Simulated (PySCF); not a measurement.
Calculation: TPSSh-D3(BJ)/def2-TZVP // B3LYP-D3(BJ)/def2-SVP (PySCF). Gas-phase values, no solvent. Excitations are Tamm–Dancoff values on a coarser integration grid. The basis has no diffuse functions, so Rydberg states are missing or too high.

Reference species (SMILES): `n1cccc(c1)F` (neutral, multiplicity 1).

```yaml
S1 excitation (TDA): 4.77 eV
HOMO: -6.86 eV
```

Changed species: `Fc1ccccn1`.

Problem. Predict the effect on the S1 excitation (TDA) and HOMO.

Solution. the S1 excitation (TDA) rises by 0.38 eV, to 5.15 eV; the HOMO drops by 0.12 eV, to -6.98 eV.
